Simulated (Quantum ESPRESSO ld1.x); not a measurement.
Task: The aim is the americium ion Am+ in [Rn] 5f7 7s1. What will ld1.x (Quantum ESPRESSO 7.5) do with this input?

```
 &input
    zed=95.0,
    iswitch=1,
    rel=1,
    lsd=1,
    dft='PBEE',
    config='[Rn] 5f7 7s1',
    prefix='ld1',
    max_out_wfc=37,
    file_charge='ld1.rho',
 /
```

Result: Silently wrong. The misspelt name is not refused: the parser picks the pieces it recognises inside the string (index line 0 0 3 4 0 0 0), so another functional than the one meant is run.

Output (excerpt):

```
     Program LD1 v.7.5 starts

     --------------------------- All-electron run ----------------------------

     scalar relativistic calculation

     atomic number is 95.00
     dft =PBEE   lsd =1 sic =0 latt =0  beta=0.20 tr2=1.0E-14
     Exchange-correlation= PBEE
                           (   0   0   3   4   0   0   0)
     mesh =2145 r(mesh) =  99.29777 a.u. xmin = -8.00 dx = 0.00800
     1 Ry =  13.60569312 eV, c = 137.03599908

     n l     nl                  e(Ry)          e(Ha)          e(eV)
     1 0     1S 1( 1.00)     -9154.7263     -4577.3632   -124556.3967
     2 0     2S 1( 1.00)     -1720.5824      -860.2912    -23409.7166
     2 1     2P 1( 3.00)     -1408.3766      -704.1883    -19161.9402
     3 0     3S 1( 1.00)      -435.1880      -217.5940     -5921.0348
     3 1     3P 1( 3.00)      -349.6072      -174.8036     -4756.6488
     4 0     4S 1( 1.00)      -111.2796       -55.6398     -1514.0357
     4 1     4P 1( 3.00)       -83.6008       -41.8004     -1137.4467
     3 2     3D 1( 5.00)      -279.0491      -139.5245     -3796.6561
     5 0     5S 1( 1.00)       -24.8133       -12.4066      -337.6016
     5 1     5P 1( 3.00)       -16.2129        -8.1065      -220.5882
     4 2     4D 1( 5.00)       -57.0892       -28.5446      -776.7377
     6 0     6S 1( 1.00)        -3.6533        -1.8266       -49.7054
     5 2     5D 1( 5.00)        -7.5759        -3.7879      -103.0748
     4 3     4F 1( 7.00)       -29.4660       -14.7330      -400.9052
     6 1     6P 1( 3.00)        -1.6931        -0.8466       -23.0364
     5 3     5F 1( 7.00)        -0.0981        -0.0490        -1.3342
     7 0     7S 1( 1.00)        -0.4471        -0.2235        -6.0826
     1 0     1S 2( 1.00)     -9154.7264     -4577.3632   -124556.3979
     2 0     2S 2( 1.00)     -1720.5835      -860.2917    -23409.7305
     2 1     2P 2( 3.00)     -1408.3775      -704.1888    -19161.9523
     3 0     3S 2( 1.00)      -435.1874      -217.5937     -5921.0259
     3 1     3P 2( 3.00)      -349.6060      -174.8030     -4756.6323
     4 0     4S 2( 1.00)      -111.2822       -55.6411     -1514.0713
     4 1     4P 2( 3.00)       -83.6056       -41.8028     -1137.5127
     3 2     3D 2( 5.00)      -279.0491      -139.5245     -3796.6563
     5 0     5S 2( 1.00)       -24.8170       -12.4085      -337.6527
     5 1     5P 2( 3.00)       -16.2100        -8.1050      -220.5487
     4 2     4D 2( 5.00)       -57.0944       -28.5472      -776.8095
     6 0     6S 2( 1.00)        -3.6334        -1.8167       -49.4347
     5 2     5D 2( 5.00)        -7.5648        -3.7824      -102.9246
     4 3     4F 2( 7.00)       -29.4690       -14.7345      -400.9464
     6 1     6P 2( 3.00)        -1.6756        -0.8378       -22.7979
     5 3     5F 2( 0.00)         0.0000         0.0000         0.0000
     7 0     7S 2( 0.00)        -0.4219        -0.2110        -5.7406

     final scf error:  9.1E-15 reached in 100 iterations

     Etot =  -59779.882611 Ry,  -29889.941306 Ha, -813346.737741 eV
     Total magnetization:    8.00 Bohr mag.

     Ekin =   71508.936675 Ry,   35754.468337 Ha,  972928.647945 eV
     Encl = -153180.544463 Ry,  -76590.272232 Ha,-2084127.480380 eV
     Eh   =   21891.725177 Ry,   10945.862589 Ha,  297852.094694 eV
     Exc  =       0.000000 Ry,       0.000000 Ha,       0.000000 eV
```

Run on one thread of a shared host, so times are rough (Intel(R) Xeon(R) Processor @ 2.60GHz): 2.3 s of CPU time, 2.3 s wall, 100 iterations on 2145 mesh points.
